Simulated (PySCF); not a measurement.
C4H8BN. Atoms are numbered in the order given.

```xyz
14

C     -0.7754     2.0475     0.0000
C     -0.0137     0.7627     0.0000
C      1.3217     0.5208     0.0000
C      1.3585    -1.0080     0.0000
B     -0.2429    -0.7881     0.0000
N     -1.3430    -1.6426     0.0000
H     -1.4339     2.1208    -0.8831
H     -0.1103     2.9269     0.0000
H     -1.4339     2.1208     0.8831
H      2.1648     1.2299     0.0000
H      1.8199    -1.4659    -0.8936
H      1.8199    -1.4659     0.8936
H     -1.2560    -2.6519     0.0000
H     -2.3015    -1.3139     0.0000
```
Charge 0, spin multiplicity 1.

Geometry: B3LYP-D3(BJ)/def2-SVP. This is a generated structure with no PubChem entry under its InChIKey; it may be hypothetical. Other conformers were not sampled.

Level of theory: PBE/def2-TZVP (PySCF).

Atomic charges (e):

```
atom    IAO  meta-Löwdin  Löwdin  Mulliken
----  -----  -----------  ------  --------
C1    -0.44        -0.35   -0.28     -0.41
C2    -0.12        -0.09   -0.09     -0.01
C3    -0.10        -0.07   -0.05     -0.10
C4    -0.43        -0.34   -0.18     -0.31
B5     0.22         0.13   -0.63      0.14
N6    -0.53        -0.42    0.08     -0.41
H7     0.15         0.12    0.13      0.13
H8     0.14         0.12    0.13      0.12
H9     0.15         0.12    0.13      0.13
H10    0.13         0.10    0.12      0.08
H11    0.13         0.11    0.14      0.09
H12    0.13         0.11    0.14      0.09
H13    0.28         0.24    0.18      0.23
H14    0.27         0.24    0.18      0.23
```

Computed Mayer and Wiberg (Löwdin basis) orders of the bonds:
```json
[
 {"bond": "C1–C2", "Mayer": "0.95", "Wiberg": "1.28"},
 {"bond": "C2–C3", "Mayer": "1.76", "Wiberg": "1.75"},
 {"bond": "C3–C4", "Mayer": "1.00", "Wiberg": "1.16"},
 {"bond": "C2–B5", "Mayer": "1.08", "Wiberg": "1.11"},
 {"bond": "C4–B5", "Mayer": "0.95", "Wiberg": "1.11"},
 {"bond": "B5–N6", "Mayer": "1.42", "Wiberg": "1.87"},
 {"bond": "C1–H7", "Mayer": "0.96", "Wiberg": "0.89"},
 {"bond": "C1–H8", "Mayer": "0.97", "Wiberg": "0.89"},
 {"bond": "C1–H9", "Mayer": "0.96", "Wiberg": "0.89"},
 {"bond": "C3–H10", "Mayer": "0.94", "Wiberg": "0.86"},
 {"bond": "C4–H11", "Mayer": "0.93", "Wiberg": "0.84"},
 {"bond": "C4–H12", "Mayer": "0.93", "Wiberg": "0.84"},
 {"bond": "N6–H13", "Mayer": "0.91", "Wiberg": "0.89"},
 {"bond": "N6–H14", "Mayer": "0.91", "Wiberg": "0.89"}
]
```
